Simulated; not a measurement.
A made-up structure of C2H5BN (charge -1), closed shell:

```json
{"atom": "B1", "x (Å)": "-0.3376", "y (Å)": "-0.0870", "z (Å)": "1.8726"}
{"atom": "C2", "x (Å)": "-0.1400", "y (Å)": "0.0308", "z (Å)": "0.6160"}
{"atom": "C3", "x (Å)": "0.4842", "y (Å)": "-0.8319", "z (Å)": "-0.4090"}
{"atom": "N4", "x (Å)": "-0.1474", "y (Å)": "0.6465", "z (Å)": "-0.8112"}
{"atom": "H5", "x (Å)": "0.5074", "y (Å)": "1.4006", "z (Å)": "-1.0181"}
{"atom": "H6", "x (Å)": "-1.0258", "y (Å)": "0.6608", "z (Å)": "-1.3295"}
{"atom": "H7", "x (Å)": "-0.0473", "y (Å)": "-1.7537", "z (Å)": "-0.6543"}
{"atom": "H8", "x (Å)": "1.5634", "y (Å)": "-0.9766", "z (Å)": "-0.3272"}
{"atom": "H9", "x (Å)": "-0.8706", "y (Å)": "0.8625", "z (Å)": "2.2423"}
```

It is relaxed with PBE-D4/def2-SVPD and then PBE0-D4/def2-TZVPD. Atoms count as bonded within 1.22 times the sum of their covalent radii (H–H: 0.88 Å). The end point is not checked to be a true minimum.

**Question.** Does its bonding change? (Judge from chemistry; the calculation decides.)

**Answer.** Computed: Yes. Formed: none; broken: C2–N4.

Where it ends: The first stage lowers the energy by 5.17 eV in 32 steps. It ends as C₂H₅BN ([BH][C][CH2][NH2]), total charge -1:
```
atom    x (Å)    y (Å)    z (Å)
  B1  -0.1919   0.3476   2.0984
  C2  -0.0555  -0.1759   0.8901
  C3   0.0901  -0.6775  -0.4673
  N4   0.0904   0.3621  -1.5386
  H5  -0.7611   0.8974  -1.3816
  H6   0.8144   1.0217  -1.2608
  H7  -0.7124  -1.3826  -0.7401
  H8   1.0258  -1.2440  -0.6051
  H9  -0.3133   0.8033   3.1863
```

Labels in which every atom is bracketed show which atoms are joined, not bond orders.

For scale, one of the runs: PBE0-D4/def2-TZVPD relaxation, 193 basis functions, launched by `dft run in.yaml --threads 2 --pin off --events-out ev --progress --plain --max-ram 4352MiB`. The run took about 14 s on 2 CPU threads of an Intel Xeon 6975P-C (shared host).
